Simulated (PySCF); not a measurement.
# A survey of ²⁹Si NMR shifts

[PySCF 2.14: shieldings: GIAO PBE0/pcSseg-1; structure optimised with GFN2-xTB; a single conformation; relativity neglected; fast rotation and ring inversion assumed for equivalent nuclei; no solvent]

Shieldings were converted by a linear fit to measured shifts: ²⁹Si (scatter 8.9 ppm rms, 25.8 ppm with the 6 outliers that the fit left out vs TMS, solution or neat liquid). A few per cent of atoms miss by over 2 rms, more outside the fitted compound classes.

Give the ²⁹Si shifts of `CCO/C(=C/[SiH3])[SiH2]CCl`, `[SiH3]O[SiH2][C@@H]1CC[C@@H](Cl)C1`, `C[C@@H]1CC[Si@@](Cl)(O[SiH3])C1`, `C[C@@H]1CC[Si@](Cl)(O[SiH3])C1`, `Cc1oc(C(=O)Cl)cc1[SiH3]`, `N#CCC1=C(CCO)[SiH2][SiH2]1`, `[SiH3]O[Si@H](Cl)CC1CCC1`, `C[SiH](C)n1ccnn1`.

## Answers


```csv
compound,environment,δ (ppm)
[CH3:1][CH2:2][O:3]/[C:4](=[CH:5]/[SiH3:6])[SiH2:7][CH2:8][Cl:9],"Si7: silicon bonded to 2 C, 2 H",-48.1
[CH3:1][CH2:2][O:3]/[C:4](=[CH:5]/[SiH3:6])[SiH2:7][CH2:8][Cl:9],"Si6: silicon bonded to C, 3 H",-75.2
[SiH3:1][O:2][SiH2:3][C@@H:4]1[CH2:5][CH2:6][C@@H:7]([Cl:8])[CH2:9]1,"Si3: silicon bonded to C, O, 2 H",-27.6
[SiH3:1][O:2][SiH2:3][C@@H:4]1[CH2:5][CH2:6][C@@H:7]([Cl:8])[CH2:9]1,"Si1: silicon bonded to O, 3 H",-42.4
[CH3:1][C@@H:2]1[CH2:3][CH2:4][Si@@:5]([Cl:6])([O:7][SiH3:8])[CH2:9]1,"Si5: silicon bonded to 2 C, Cl, O, in a 5-membered ring",11.8
[CH3:1][C@@H:2]1[CH2:3][CH2:4][Si@@:5]([Cl:6])([O:7][SiH3:8])[CH2:9]1,"Si8: silicon bonded to O, 3 H",-42.5
[CH3:1][C@@H:2]1[CH2:3][CH2:4][Si@:5]([Cl:6])([O:7][SiH3:8])[CH2:9]1,"Si5: silicon bonded to 2 C, Cl, O, in a 5-membered ring",13.4
[CH3:1][C@@H:2]1[CH2:3][CH2:4][Si@:5]([Cl:6])([O:7][SiH3:8])[CH2:9]1,"Si8: silicon bonded to O, 3 H",-43.0
Cc1oc(C(=O)Cl)cc1[SiH3],"silicon bonded to C, 3 H",-76.2
[N:1]#[C:2][CH2:3][C:4]1=[C:5]([CH2:6][CH2:7][OH:8])[SiH2:9][SiH2:10]1,"Si10: silicon bonded to C, Si, 2 H, in a 4-membered ring",-57.2
[N:1]#[C:2][CH2:3][C:4]1=[C:5]([CH2:6][CH2:7][OH:8])[SiH2:9][SiH2:10]1,"Si9: silicon bonded to C, Si, 2 H, in a 4-membered ring",-62.8
[SiH3:1][O:2][Si@H:3]([Cl:4])[CH2:5][CH:6]1[CH2:7][CH2:8][CH2:9]1,"Si3: silicon bonded to C, Cl, O, H",-16.4
[SiH3:1][O:2][Si@H:3]([Cl:4])[CH2:5][CH:6]1[CH2:7][CH2:8][CH2:9]1,"Si1: silicon bonded to O, 3 H",-42.0
C[SiH](C)n1ccnn1,"silicon bonded to 2 C, N, H",-9.4
```

Timing: 8 timed runs behind this (PBE0/pcSseg-1 NMR shielding; inputs of 17 to 22 atoms) took 58 s to 1.9 min of wall time each (median 1.9 min), on one thread of Arm Neoverse N1 or Arm Neoverse V1 (where recorded). Some hosts were shared with other jobs, which can slow a run.
